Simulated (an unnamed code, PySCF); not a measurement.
Reaction R1 + R2 → P1, each structure at its B3LYP-D3(BJ)/def2-TZVP stationary point, reached from a drawn start (curvature not checked).
P1, ClH9O4 (SMILES O.O.O.[Cl-].[OH3+]) (charge 0, multiplicity 1):
```xyz
14

O      0.0192    -0.0137    -1.4487
H      0.9683    -0.0371    -1.0331
H     -0.4209     0.7980    -0.9970
H     -0.4562    -0.8303    -1.0359
O      2.1456    -0.1312    -0.0818
H      1.6641    -0.1495     0.7894
H      2.7881     0.5844    -0.0315
O     -0.8419     1.8655     0.0267
H     -0.6284     1.3793     0.8717
H     -1.7339     2.2165     0.1120
O     -0.9638    -1.9037    -0.0759
H     -0.7176    -1.4902     0.7965
H     -1.8811    -2.1876    -0.0139
Cl     0.0588    -0.1006     2.1218
```
R1, ClH7O3 (SMILES Cl.O.O.O) (charge 0, multiplicity 1):
```xyz
11

Cl     2.516     0.113     0.091
H      1.481     1.012     0.073
O      0.248     1.915     0.065
H     -0.540     1.309     0.095
H      0.174     2.434    -0.743
O     -1.680     0.071     0.104
H     -1.146    -0.756     0.059
H     -2.248    -0.011     0.876
O      0.087    -1.998     0.025
H      0.935    -1.524     0.104
H      0.173    -2.565    -0.749
```
R2: H2O (SMILES O), charge 0, multiplicity 1.

P less R. No zero-point or thermal terms. One arrangement of each flexible species, with no search for the lowest. No counterpoise correction.

Correlated levels freeze the cores. CBS: X⁻³ extrapolation of the correlation energy, Hartree–Fock from the larger set.

Run with the unnamed code (Gaussian orbitals); PySCF for the D3/D4 terms. No computed number here is a measurement.

PBE/def2-TZVPPD gives -0.568 eV for the reaction energy.

### Question
Predict the shift from PBE, with its sign, for: PBE-D3(BJ)/def2-TZVPPD, r2SCAN/def2-TZVPPD, B3LYP/def2-TZVPPD, wB97M-V/def2-TZVPPD, B2PLYP/def2-TZVPPD, MP2/CBS(aug-cc-pV(T+d)Z, aug-cc-pV(Q+d)Z), MP2/CBS(aug-cc-pV(T+d)Z, aug-cc-pV(Q+d)Z) + ΔCCSD(T)/aug-cc-pV(D+d)Z.

### Answer
PBE-D3(BJ)/def2-TZVPPD -0.088; r2SCAN/def2-TZVPPD -0.068; B3LYP/def2-TZVPPD 0.142; wB97M-V/def2-TZVPPD 0.031; B2PLYP/def2-TZVPPD 0.115; MP2/CBS(aug-cc-pV(T+d)Z, aug-cc-pV(Q+d)Z) 0.017; MP2/CBS(aug-cc-pV(T+d)Z, aug-cc-pV(Q+d)Z) + ΔCCSD(T)/aug-cc-pV(D+d)Z 0.082 eV. 5 of 7 lie above PBE; the widest gap is to B3LYP/def2-TZVPPD.

The unnamed code is a quantum-chemistry and plane-wave program.
